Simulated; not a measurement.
**Insertion of a multiple bond into an element–hydrogen or element–carbon bond (the π bond opens)**

Start structure (C$_{5}$H$_{11}$B, closed shell), relaxed at PBE0-D4/def2-TZVP:

B1  (-0.102, -0.604, -0.249)
C2  (1.050, -1.213, 0.634)
C3  (0.215, -0.149, -1.719)
C4  (-1.583, -0.665, 0.272)
C5  (-0.099, 2.510, 0.561)
C6  (0.793, 2.148, 1.273)
H7  (2.041, -0.811, 0.409)
H8  (0.867, -1.148, 1.709)
H9  (1.098, -2.287, 0.399)
H10  (0.285, -1.062, -2.330)
H11  (-0.556, 0.473, -2.178)
H12  (1.183, 0.348, -1.816)
H13  (-1.933, -1.698, 0.126)
H14  (-2.282, -0.022, -0.268)
H15  (-1.671, -0.471, 1.344)
H16  (-0.892, 2.829, -0.073)
H17  (1.586, 1.822, 1.904)
(Å)

The step: C₃H₉B ([CH3][B]([CH3])[CH3]) + C₂H₂ (C#C) → C₅H₁₁B ([CH3][CH][CH][B]([CH3])[CH3]); bonds formed: B1–C5, C2–C6; bonds broken: B1–C2. Basis: def2-TZVPP and def2-QZVPP; cores frozen in the correlated methods. Extrapolation: Hartree–Fock as exp(−7.88 √X), correlation as X^−2.97. Energies below are by CCSD(T) at an estimated basis limit (MP2 extrapolated from triple and quadruple zeta, plus CCSD(T) − MP2 in triple zeta).

Task: What are the electronic barrier and the energy of the step, from the start structure to the end structure? (An estimate is asked for; the value comes from the calculation.)

Result: The calculation gives: Barrier 1.089 eV; step energy -1.605 eV (downhill); reverse barrier, their difference, 2.694 eV. Barrier and step energy count from the start structure, the reverse barrier from the end structure.

The saddle point: One imaginary mode of 451i cm⁻¹.
| pair | start (Å) | saddle (Å) | end (Å) |
| --- | --- | --- | --- |
| B1–C5 | 3.22 | 1.65 | 1.55 |
| C2–C6 | 3.43 | 2.04 | 1.49 |
| B1–C2 | 1.57 | 1.78 | 3.26 |

Zero-point energy (harmonic, PBE0-D4): ZPE is 3.822 eV at the start and 3.948 eV at the saddle, so the barrier goes from 1.089 to 1.215 eV.

No T1 diagnostic of these runs exceeds 0.014. The start structure is not quite a true minimum (one mode of 61i cm⁻¹).

Labels in which every atom is bracketed show which atoms are joined, not bond orders.

For scale, one of the runs: CCSD(T)/def2-TZVPP, 340 basis functions, launched by `dft run in.yaml --threads 4 --pin off --events-out ev --progress --plain --max-ram 46080MiB --backend cuda --devices 0, --max-vram 37GiB`. The run took 5.5 s on 4 CPU threads of an AMD EPYC 7R13 and a share of one NVIDIA H100 (shared host), with 0.85 GiB of host memory at its peak.
